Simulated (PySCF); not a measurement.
The PySCF input:
```python
from pyscf import gto, scf, cc

mol = gto.Mole()
mol.atom = '''
    C    -1.04170000   -0.20300000    0.03620000
    Si    0.82190000    0.16020000   -0.02860000
    Cl    1.70540000   -1.00140000   -1.42920000
    Cl    1.13270000    2.10330000   -0.49670000
    Cl    1.66510000   -0.22430000    1.76940000
    H    -1.23160000   -1.24300000    0.28650000
    H    -1.53670000    0.41110000    0.78330000
    H    -1.51520000   -0.00290000   -0.92090000
'''
mol.basis = 'sto-3g'
mol.spin = 2
mol.verbose = 3
mol.build()

mf = scf.UHF(mol)
mf.kernel()

mycc = cc.CCSD(mf, frozen=21)
mycc.kernel()
et = mycc.ccsd_t()
print('E(CCSD(T)) = %.10f' % (mycc.e_tot + et))
```

Task: What does this run give for the SCF-reference HOMO energy, coupled-cluster correlation energy (without the perturbative part), SCF-reference dipole moment, SCF-reference <S^2>, SCF-reference Mulliken (on the basis functions themselves) charges in atom order, number of basis functions?

Result: 
```
Quantity                                                                                                                                                   Value
--------------------------------------------------------------------------------  ------------------------------------------------------------------------------
SCF-reference HOMO energy                                                                                                                               -1.24 eV
coupled-cluster correlation energy (without the perturbative part)                                                                                    -0.1478 Eh
SCF-reference dipole moment                                                                                                                               4.80 D
SCF-reference <S^2>                                                                                                                                        2.029
SCF-reference Mulliken (on the basis functions themselves) charges in atom order  C1 -0.29, Si2 0.91, Cl3 -0.32, Cl4 -0.32, Cl5 -0.32, H6 0.11, H7 0.11, H8 0.11
number of basis functions                                                                                                                                     44
```

These values belong to the state on which the SCF converged, which isn't shown to be the lowest.
